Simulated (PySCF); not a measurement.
# Ionisation energy of Es(56+) by level of theory

Es(56+) [Kr] 4d7 [4d3/2^4 4d5/2^3, M_J = 9/2] → Es(57+) [Kr] 4d6 [4d3/2^4 4d5/2^2, M_J = 4], as a difference of total energies. Computed with PySCF 2.14 in an even-tempered Gaussian basis (16 s from 9.2 bohr⁻², ratio 2.8; 14 p from 12 bohr⁻², ratio 2.8; 9 d from 12 bohr⁻², ratio 2.8; 3 f from 49 bohr⁻², ratio 3), with the two-component X2C-1e Hamiltonian. Correlated levels: [Ar] 3d10 frozen; the 90 highest virtual spinors dropped. "Screened" scales the spin-orbit matrix elements by Boettger's factors to mimic the two-electron term; Breit and QED terms are absent.

```json
{"method": "GHF (spin-free)", "ionisation energy (eV)": "3563.8"}
{"method": "GMP2 (spin-free)", "ionisation energy (eV)": "3564.1"}
{"method": "GHF (screened spin-orbit)", "ionisation energy (eV)": "3533.9"}
{"method": "GMP2 (screened spin-orbit)", "ionisation energy (eV)": "3533.8"}
```

Breit and QED terms and the two-electron picture change are absent.

The spin-free rows relax to the high-spin LS determinant and lack the spin-orbit shift.

The labels give the starting determinants; with spin-orbit coupling the two ends relaxed to ⟨J²⟩ = 24.75, ⟨L²⟩ = 16.80, ⟨S²⟩ = 2.67 and ⟨J²⟩ = 20.00, ⟨L²⟩ = 14.02, ⟨S²⟩ = 2.91.

For comparison: 3535 ± 5 eV (theoretical estimate listed by NIST; NIST Atomic Spectra Database, ionization energies).
